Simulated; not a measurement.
Results of a calculation; reference values are marked as such.
All-electron atom: Cm in [Rn] 5f7 6d1.5 7s1.5 (fractional occupations, a model configuration). Level of theory: scalar-relativistic Kohn-Sham, LDA (Slater exchange, Perdew-Wang correlation), spin-polarised, spherical densities, finite nucleus; open shells are filled with parallel spins first (spin-orbit coupling, left out, can overturn this in heavy ions); Fermi nuclear charge, rms radius 5.8153 fm (a radial shooting solver on a logarithmic mesh with Libxc functionals).

Local quantities along the radius. ELF = 1/(1 + alpha^2) is the electron localisation function; alpha = (tau - tau_W)/tau_unif compares the Pauli kinetic energy density with that of the uniform gas (summed over spins). tau is taken from the large components.

| r (bohr) | ELF | alpha |
|---|---|---|
| 0.001688 | 0.999 | 0.02836 |
| 0.002343 | 0.999 | 0.03770 |
| 0.003279 | 0.997 | 0.05507 |
| 0.004588 | 0.992 | 0.09029 |
| 0.00637 | 0.973 | 0.1681 |
| 0.008913 | 0.880 | 0.3694 |
| 0.01247 | 0.578 | 0.8553 |
| 0.01731 | 0.340 | 1.393 |
| 0.02423 | 0.473 | 1.056 |
| 0.0339 | 0.723 | 0.6195 |
| 0.04707 | 0.674 | 0.6949 |
| 0.06586 | 0.366 | 1.315 |
| 0.09216 | 0.539 | 0.9243 |
| 0.1279 | 0.688 | 0.6726 |
| 0.179 | 0.328 | 1.431 |
| 0.2505 | 0.606 | 0.8062 |
| 0.3478 | 0.654 | 0.7279 |
| 0.4866 | 0.304 | 1.514 |
| 0.6756 | 0.633 | 0.7609 |
| 0.9453 | 0.485 | 1.031 |
| 1.323 | 0.490 | 1.020 |
| 1.836 | 0.524 | 0.9524 |
| 2.57 | 0.265 | 1.665 |
| 3.596 | 0.283 | 1.592 |
| 4.992 | 0.355 | 1.349 |
| 6.985 | 0.088 | 3.216 |
| 9.775 | 0.003 | 19.91 |
| 13.57 | 0.000 | 248.7 |

On this mesh the ELF has minima near r = 0.017, 0.066, 0.18, 0.49, 1.1, 3.0 bohr, which separate the shells, and maxima near 0.040 (0.74), 0.13 (0.69), 0.29 (0.71), 0.68 (0.63), 1.6 (0.55), 4.3 (0.36).

Run time: the run behind this took 0.42 s of wall time on one thread (processor not recorded).
